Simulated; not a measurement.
All-electron atom: Kr V in [Ar] 3d10 4s1 4p3 (not the ground configuration).

All-electron calculation, scalar-relativistic Kohn-Sham, BLYP, spin-polarised, spherical densities, point nucleus; open shells are filled with parallel spins first. Program: a radial shooting solver on a logarithmic mesh with Libxc functionals.

Energy parts (eV):
total: -75801.611
kinetic: 77544.691
electron-nucleus: -180997.260
Hartree: 30245.716
exchange-correlation: -2594.757

Orbitals (lengths in bohr, moments of r in powers of bohr; r(max) is where P^2 peaks; r(90%) holds 90 % of the orbital's charge):
orbital  occ.  eigenvalue (eV)      <r>   r(max)  r(90%)   <1/r>
1s up       1        -14221.30  0.04148  0.02708  0.0742   36.77
1s down     1        -14220.83  0.04148  0.02708  0.0742   36.77
2s up       1        -1923.236   0.1835   0.1542   0.284   8.164
2s down     1        -1922.949   0.1835   0.1542   0.284   8.164
2p up       3        -1707.661   0.1601   0.1234   0.261   7.986
2p down     3        -1707.247   0.1601   0.1234   0.261   7.986
3s up       1        -321.5368   0.5300   0.4666   0.788   2.703
3s down     1        -320.9138   0.5296   0.4668   0.787   2.703
3p up       3        -252.8686   0.5400   0.4626   0.823   2.550
3p down     3        -252.1780   0.5391   0.4629   0.821   2.552
3d up       5        -139.1083   0.5532   0.4101   0.906   2.278
3d down     5        -138.2837   0.5497   0.4101   0.897   2.287
4s up       1         -75.3398    1.421    1.282    2.05  0.9405
4s down     0         -70.5810    1.423    1.268    2.07  0.9449
4p up       3         -58.6936    1.579    1.409    2.31  0.8360
4p down     0         -54.0022    1.602    1.404    2.36  0.8284
4d up       0         -34.9433    2.037    1.778    3.04  0.6401
5s up       0         -29.2662    3.045    2.910    4.31  0.4387

The highest occupied level is 4p up at -58.694 eV. The configuration is held as typed, so some empty levels lie below it. Summed over all electrons, <r^2> = 17.43 bohr^2, which gives a Langevin (diamagnetic) susceptibility term of -13.8 x 10^-6 cm^3/mol.

Timing: the calculation behind this took 0.19 s on one thread (processor not recorded).
